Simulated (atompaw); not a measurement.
PBE PAW (atompaw) dataset for tungsten (W), scalar-relativistic all-electron reference.

- Element: tungsten (W)
- Generator: atompaw 4.2.0.5
- Type: PAW
- Functional: PBE
- Relativity: scalar-relativistic
- Frozen core: [Xe] 4f14
- Valence charge: 6
- Reference configuration: 5d4 6s2 6p0
- Partial waves: 6s (bound): rc 2.95 bohr; 6s channel at 0.05 Ry: rc 2.95 bohr; 6p (bound, empty): rc 3.00 bohr; 6p channel at 0.25 Ry: rc 3.00 bohr; 5d (bound): rc 3.00 bohr; 5d channel at 0.1 Ry: rc 1.75 bohr
- Local potential: ultrasoft scheme with l = 3 at 0 Ry, radius 2.10 bohr
- Core correction: smooth core density matched at 2.30 bohr
- Augmentation charge: besselshape compensation charge, radius 2.40 bohr; PAW radius 3.00 bohr; waves and projectors: modrrkj vanderbiltortho

(1) Does the generator finish with these settings?

## Answers

(1) No. atompaw 4.2.0.5 stopped with "atompaw: The overlap operator has at least one negative eigenvalue!": the overlap operator built from these waves and projectors is not positive definite.

The atompaw run behind this lasted 34 s of wall time on one thread (processor not recorded).
